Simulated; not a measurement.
Computed with an electronic-structure code on PBE0-D4/def2-TZVP structures; ΔE is electronic, products minus reactants. CBS: MP2 limit from def2 TZ/QZ plus the TZ coupled-cluster correction, frozen cores. This one scheme is used for every species. DFT in def2-TZVPP. B3LYP here is the variant with VWN-RPA as its local correlation; programs differ in this. For Ge outer-core shells are correlated without core-valence functions, which leaves a few kJ/mol of doubt a bond. Scalar relativity is left out up to krypton. One conformer a species, not always the lowest.

Reaction (formal exchange of groups at a C–Ge bond): `C[SiH2][CH2][GeH3]` + `C=S` → `C[SiH2]CC=S` + GeH₄

```csv
level,ΔE (kcal/mol),difference from CCSD(T)/CBS
PBE-D4,-2.4,-4.0
r2SCAN-D4,-2.3,-3.9
PBE0-D4,-1.6,-3.2
B3LYP-D4,-1.4,-3.0
ωB97X-V,-0.4,-2.0
ωB97M-V,0.0,-1.6
B2PLYP,-0.4,-2.0
PBE,-2.3,-3.9
r2SCAN,-2.2,-3.8
PBE0,-1.5,-3.1
B3LYP,-1.2,-2.8
HF/def2-TZVPP,0.3,-1.3
MP2/def2-TZVPP,0.9,-0.7
SCS-MP2/def2-TZVPP,1.4,-0.2
CCSD/def2-TZVPP,1.9,0.3
CCSD(T)/def2-TZVPP,1.6,0.0
HF/def2-QZVPP,0.1,-1.5
MP2/def2-QZVPP,0.8,-0.8
SCS-MP2/def2-QZVPP,1.3,-0.3
HF/CBS(def2),0.0,-1.6
MP2/CBS(def2),0.8,-0.8
CCSD/CBS(def2),1.9,0.3
CCSD(T)/CBS,1.6,0
```

Largest T1 diagnostic among the species: 0.016.

From PBE to PBE0 (25 % exact exchange), in def2-TZVPP and without D4, ΔE moves by +0.8 kcal/mol.

CCSD(T)/CBS has its own doubt, a few kJ/mol and more with outer-core shells, so smaller differences from it don't rank the levels.

Wall-clock times of runs on species here (4 to 14 atoms): PBE0-D4/def2-TZVPP single point (4 runs), 0.6 to 3.7 s each on 2 to 4 threads, plus one NVIDIA H100 GPU for one of the runs; CCSD(T)/def2-QZVPP single point (2 runs), 19 to 33 s each on 2 threads. They ran on various AMD EPYC and Arm Neoverse processors (where recorded). Some hosts and some GPUs were shared with other jobs. The program was a development build.
